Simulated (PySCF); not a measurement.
What does the GFN2-xTB structure of `F[C@@]12C=C[C@H]3C=C[C@@H]1[C@H]32` look like in three dimensions?

```
atom  x, y, z in Å
F1    -1.2511   -2.2618   -0.8665
C2    -0.6729   -1.0769   -0.5261
C3    -0.9552    0.1007   -1.3430
C4     0.0674    0.9550   -1.2667
C5     1.1105    0.4706   -0.2865
C6     0.5505    1.1850    0.9236
C7    -0.3147    0.4076    1.5759
C8    -0.3510   -0.9302    0.9860
C9     0.7450   -0.9957   -0.0469
H10   -1.8679    0.2149   -1.8975
H11    0.1157    1.9295   -1.7181
H12    2.1450    0.6880   -0.5391
H13    0.7568    2.2225    1.1147
H14   -0.9144    0.6856    2.4237
H15   -0.6303   -1.7882    1.5789
H16    1.4590   -1.7976   -0.1240
```

Any rigid rotation of these coordinates is as good. Atoms count from 1 in this order. The 5-membered ring C5–C6–C7–C8–C9 has internal angles of 103.8° to 110.9° (sum 536°, against 540° for a flat polygon); it is puckered, 0.08 Å rms from its mean plane, widest ring torsion 18°. The 3-membered ring C2–C8–C9 has internal angles of 58.6° to 62.2°. The 5-membered ring C2–C3–C4–C5–C9 has internal angles of 103.2° to 111.1° (sum 537°, against 540° for a flat polygon); it is puckered, 0.08 Å rms from its mean plane, widest ring torsion 18°. The 10 C–C bonds span 1.334 Å (C6=C7, drawn double) to 1.553 Å (C2–C8, drawn single), a spread of 0.219 Å.

Bonds between heavy atoms (Å): F1–C2 1.362, C2–C3 1.461, C3=C4 1.335, C4–C5 1.511, C5–C6 1.513, C6=C7 1.334, C7–C8 1.463, C8–C9 1.507, C2–C8 1.553, C2–C9 1.499, C5–C9 1.530.

The geometry is computed with GFN2-xTB (gas phase).

Point group: C1 (no symmetry element, even within 0.4 Å). GFN2-xTB frequencies: not computed here. The numbers are those of one conformer (F1–C2–C3–C4 -153°, C3–C4–C5–C6 -91°, C4–C5–C6–C7 91°, C6–C7–C8–C9 7°).

The PBE0/pcSseg-1 NMR shielding run behind this (16 atoms in its input) took 92 s (wall time) on one thread (processor not recorded).
